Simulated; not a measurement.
Species: H5AlSi2, SMILES `[AlH2][Si][SiH3]` (charge 0, multiplicity 3).

Give a relaxed geometry from PBE0-D3(BJ)/def2-TZVP.

This is not unique; one that fits is the end point of this relaxation (other conformers can exist; outside a Z-matrix the atoms follow the SMILES, hydrogens last).
Z-matrix (Å, degrees):
```
Si
Si 1 2.3304
H 2 1.4879 1 110.22
H 2 1.4881 3 108.26 1 -120.76
H 2 1.4893 3 108.78 4 -118.04
Al 1 2.3900 2 129.62 3 125.35
H 6 1.5838 1 118.74 2 -179.90
H 6 1.5875 7 122.20 1 -180.00
```
